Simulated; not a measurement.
Problem. Isoelectronic series with 7 electrons, each ion in its NIST ground configuration. Method: scalar-relativistic Kohn-Sham, r2SCAN, spin-unpolarised, spherical densities, finite nucleus; meta-GGA in the generalised Kohn-Sham scheme; Fermi nuclear charge, rms radius of each element as measured or else 0.836 A^(1/3) + 0.57 fm; computed with a radial shooting solver on a logarithmic mesh with Libxc functionals. Total energies (hartree) and mean radii <r> (bohr):

ion,configuration,E (hartree),2p,2s,1s
N,[He] 2s2 2p3,-54.45748,1.479,1.320,0.2292
Mg5+,[He] 2s2 2p3,-186.94033,0.5761,0.6264,0.1302
Cl10+,[He] 2s2 2p3,-401.55660,0.3632,0.4097,0.09064
Ti15+,[He] 2s2 2p3,-699.09047,0.2654,0.3039,0.06933
Co20+,[He] 2s2 2p3,-1080.72104,0.2089,0.2410,0.05600
Ge25+,[He] 2s2 2p3,-1547.99506,0.1720,0.1992,0.04685
Rb30+,[He] 2s2 2p3,-2102.85413,0.1461,0.1693,0.04017
Mo35+,[He] 2s2 2p3,-2747.66896,0.1267,0.1469,0.03506
Ag40+,[He] 2s2 2p3,-3485.29881,0.1117,0.1293,0.03102
Te45+,[He] 2s2 2p3,-4319.14635,0.09980,0.1152,0.02774
La50+,[He] 2s2 2p3,-5253.2666,0.09002,0.1035,0.02500
Sm55+,[He] 2s2 2p3,-6292.4237,0.08187,0.09368,0.02268
Ho60+,[He] 2s2 2p3,-7442.3353,0.07495,0.08527,0.02069
Hf65+,[He] 2s2 2p3,-8709.7257,0.06901,0.07796,0.01894
Ir70+,[He] 2s2 2p3,-10102.7493,0.06383,0.07152,0.01740
Pb75+,[He] 2s2 2p3,-11631.0370,0.05929,0.06579,0.01602
U85+,[He] 2s2 2p3,-15142.5382,0.05165,0.05594,0.01363
Bk90+,[He] 2s2 2p3,-17159.1983,0.04841,0.05164,0.01257
No95+,[He] 2s2 2p3,-19376.9905,0.04546,0.04765,0.01159
Bh100+,[He] 2s2 2p3,-21824.9296,0.04278,0.04391,0.01066

Estimate the row of Fr80+ ([He] 2s2 2p3).

Solution. E (hartree) -13306.1361; 2p 0.05526; 2s 0.06064; 1s 0.01477.

Timing: 21 timed runs behind this took 0.02 to 0.03 s of wall time each (median 0.02 s), on one thread (processor not recorded).
